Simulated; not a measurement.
Species: Lr8+. Configuration: [Rn] 5f9 (the NIST ground configuration).

Method: scalar-relativistic Kohn-Sham, SCAN, spin-polarised, spherical densities, finite nucleus; open shells are filled with parallel spins first (spin-orbit coupling, left out, can overturn this in heavy ions); meta-GGA in the generalised Kohn-Sham scheme; Fermi nuclear charge, rms radius 5.95 fm (estimated from 0.836 A^(1/3) + 0.57 fm); computed with a radial shooting solver on a logarithmic mesh with Libxc functionals.

Energy parts (eV):
total: -1019898.58
kinetic: 1268091.20
electron-nucleus: -2632500.78
Hartree: 360239.11
exchange-correlation: -15728.10

Orbitals (lengths in bohr, moments of r in powers of bohr; <r^-3> diverges for s and p1/2):
orbital,occ.,eigenvalue (eV),<r^-3>,<r>,<1/r>
1s down,1,-154036.2,-,0.01142,153.0
1s up,1,-154036.2,-,0.01142,153.0
2s up,1,-30291.35,-,0.04788,36.18
2s down,1,-30291.26,-,0.04788,36.18
2p up,3,-24015.36,78170,0.04633,28.00
2p down,3,-24015.28,78170,0.04633,28.00
3s up,1,-8034.256,-,0.1240,13.15
3s down,1,-8033.409,-,0.1240,13.15
3p up,3,-6330.444,19860,0.1311,10.90
3p down,3,-6329.432,19860,0.1311,10.90
3d up,5,-5101.830,1953,0.1202,9.948
3d down,5,-5100.883,1954,0.1202,9.948
4s up,1,-2285.035,-,0.2657,5.760
4s down,1,-2284.334,-,0.2657,5.759
4p up,3,-1729.815,5546,0.2913,4.896
4p down,3,-1729.210,5544,0.2913,4.896
4d up,5,-1259.343,508.8,0.3010,4.406
4d down,5,-1258.584,508.7,0.3009,4.406
4f up,7,-794.7284,118.0,0.2896,4.061
4f down,7,-793.5017,118.0,0.2895,4.061
5s up,1,-639.7227,-,0.5351,2.678
5s down,1,-635.7454,-,0.5339,2.688
5p up,3,-459.9621,1473,0.6061,2.271
5p down,3,-455.0931,1483,0.6055,2.277
5d up,5,-294.1073,118.2,0.6882,1.939
5d down,5,-289.1179,118.3,0.6895,1.938
6s up,1,-189.1908,-,1.101,1.222
6s down,1,-188.1814,-,1.108,1.209
6p up,3,-140.0607,305.9,1.308,0.9951
6p down,3,-139.1827,306.6,1.310,0.9946
5f up,7,-138.9743,18.53,0.8600,1.504
5f down,2,-134.4742,18.30,0.8675,1.494

The highest occupied level is 5f down at -134.47 eV. For comparison, the ionisation energy in NIST's Atomic Spectra Database is 143 eV (theoretical). In exact Kohn-Sham theory the highest level is minus the ionisation energy, but local and semilocal functionals leave it too shallow, through self-interaction and a potential that decays too fast; potentials with the right tail come closer. The electron density at the nucleus is 1.781e+07 e/bohr^3 (large components only). Spin moment in Bohr magnetons: 5. The spin density at the nucleus is -45.4 e/bohr^3 (1s 0.3, 2s -10.9, 3s -45.5, 4s 47.4, 5s -183.5, 6s 146.8). Summed over all electrons, <r^2> = 33.83 bohr^2, which gives a Langevin (diamagnetic) susceptibility term of -26.8 x 10^-6 cm^3/mol. The density falls to 0.001 e/bohr^3 at r = 2.69 bohr.

Empty levels of this run are not shown, since the potential may be unsettled where no density lies.

Cost: the run behind this took 0.36 s (wall time) on one thread (processor not recorded).
